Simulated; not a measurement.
Input (CAM-B3LYP/def2-TZVPD):

Input:
```yaml
crystal:
  periodic: [false, false, false]
  atoms:
    - {symbol: C, position_ang: [0.00154451, 0.01403660, 0.73374003]}
    - {symbol: Cl, position_ang: [-1.47610556, -0.90211484, -0.06598950]}
    - {symbol: Cl, position_ang: [-0.04223645, 1.72656833, -0.11929504]}
    - {symbol: Cl, position_ang: [1.51779688, -0.82940758, -0.07368253]}
basis:
  gaussian:
    orbitals: def2-TZVPD
hamiltonian:
  xc: {name: CAM-B3LYP}
total_charge: -1
output: {forces: true}
```

Output:

```
Functional definition: CAM-B3LYP
integrals: 0.14 GiB planned
1062 factors; their error is unknown
integrals: 0.17 GiB planned
263 factors; integrals over basis functions are off by at most 7.8e-5 eV
mean field: 1.05 GiB planned
mean field evaluation 1: about -38605.5421 eV, gradient 2.4e1 eV
mean field evaluation 2: about -38604.3784 eV, gradient 3.4e1 eV
mean field evaluation 4: about -38607.0295 eV, gradient 1.7e0 eV
mean field evaluation 8: about -38607.0396 eV, gradient 9.7e-2 eV
mean field evaluation 16: about -38607.1006 eV, gradient 3.9e-4 eV
mean field -38607.10057076 eV, -1418.7847771429 hartree, gradient 1.4e-5 eV, S^2 0.000000; 0 other end points of the search recorded, 0 dependent functions left out
the calculation of the forces begins
reference -38607.10068760 eV, -1418.7847814364 hartree; 29, 29 occupied and 146, 146 virtual orbitals, 1062 factors
Total energy: -38607.10068760 eV, -1418.7847814364 hartree
Atom 0 at     0.001545     0.014037     0.733740 Å, force    -0.000936    -0.008999    -0.468971 eV/Å
Atom 1 at    -1.476106    -0.902115    -0.065990 Å, force     0.350983     0.216965     0.151483 eV/Å
Atom 2 at    -0.042236     1.726568    -0.119295 Å, force     0.010286    -0.407626     0.164149 eV/Å
Atom 3 at     1.517797    -0.829408    -0.073683 Å, force    -0.360333     0.199660     0.153339 eV/Å
Dipole moment:    -0.000318    -0.002884    -0.150782 e Å
```
